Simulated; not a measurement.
C4H12Al2Br2, singlet, geometry from GFN2-xTB (such geometries of metal compounds can be far from the true shape). Base run: PBE/6-31G.

Input for the program:
Input:
```yaml
crystal:
  periodic: [false, false, false]
  atoms:
    - {symbol: Al, position_ang: [1.73822706, -0.03119303, -0.00916176]}
    - {symbol: Al, position_ang: [-1.73928670, 0.03125345, 0.01582150]}
    - {symbol: Br, position_ang: [0.03181341, 1.79302517, -0.00486025]}
    - {symbol: C, position_ang: [2.37860907, -0.04005405, 1.86693358]}
    - {symbol: H, position_ang: [2.96615857, -0.93392873, 2.10602438]}
    - {symbol: H, position_ang: [1.56381633, -0.00661354, 2.60489542]}
    - {symbol: H, position_ang: [3.02531092, 0.81564970, 2.09249500]}
    - {symbol: C, position_ang: [2.37205099, -0.04734998, -1.88715882]}
    - {symbol: H, position_ang: [2.95717770, -0.94354009, -2.12376564]}
    - {symbol: H, position_ang: [3.01913114, 0.80609106, -2.11968892]}
    - {symbol: H, position_ang: [1.55429327, -0.01658437, -2.62191735]}
    - {symbol: Br, position_ang: [-0.03215071, -1.79288921, -0.00504501]}
    - {symbol: C, position_ang: [-2.35049493, 0.03627988, 1.90171387]}
    - {symbol: H, position_ang: [-2.97321386, -0.83321561, 2.14193720]}
    - {symbol: H, position_ang: [-2.95442259, 0.91741663, 2.14677578]}
    - {symbol: H, position_ang: [-1.52283882, 0.02519247, 2.62598453]}
    - {symbol: C, position_ang: [-2.39800678, 0.05055823, -1.85363525]}
    - {symbol: H, position_ang: [-3.06046172, -0.79360274, -2.07622148]}
    - {symbol: H, position_ang: [-1.58981362, 0.00602273, -2.59827157]}
    - {symbol: H, position_ang: [-2.97250685, 0.95496401, -2.08526019]}
basis:
  gaussian:
    orbitals: 6-31G
hamiltonian:
  xc: pbe
```

The base run was repeated with changes; each row names its change, and settings that it needs were set with it.

```csv
change,ΔE vs base (kcal/mol)
base,0.000
lower_state_search = light,0.000
fitting.mean_field = cc-pVTZ-JKFIT,-0.162
"point_charge = charge:-1.0 position_ang:5.2722, -2.8561, 3.185",-4.18
lower_state_search = full,0.000
lower_state_search = off,0.000
fitting.mean_field = def2-universal-JKFIT,-0.085
forces = on,0.000
"final_grid = 10, 20, 41",-0.003
nuclear_model = gaussian,15.93
"final_grid = 6, 12, 29",0.002
```
